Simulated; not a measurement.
Values are calculated unless marked as measured or tabulated.
Problem. Coulomb parameter of the 5d shell of the platinum ion Pt3+ in the model configuration [Xe] 4f14 5d5.5 6p1.5, as a second difference U = [E(n + 0.25) + E(n - 0.25) - 2 E(n)] / (0.25)^2 with all orbitals relaxed. "Bare": the charge of the atom changes with n. "Screened": the 6p shell takes up the change at fixed total charge, which measures U(5d,5d) + U(6p,6p) - 2 U(5d,6p). Code: a radial shooting solver on a logarithmic mesh with Libxc functionals. Model: Dirac Kohn-Sham, PBE, spin-unpolarised, spherical densities, finite nucleus; open shells are shared between the two j in proportion to 2j + 1; Fermi nuclear charge, rms radius 5.427 fm. Estimate both.

Solution. U(bare) = 13.679 eV, U(screened by 6p) = 2.329 eV.

Run times: 5 timed runs behind this took 0.25 to 0.26 s of wall time each (median 0.25 s), on one thread (processor not recorded).
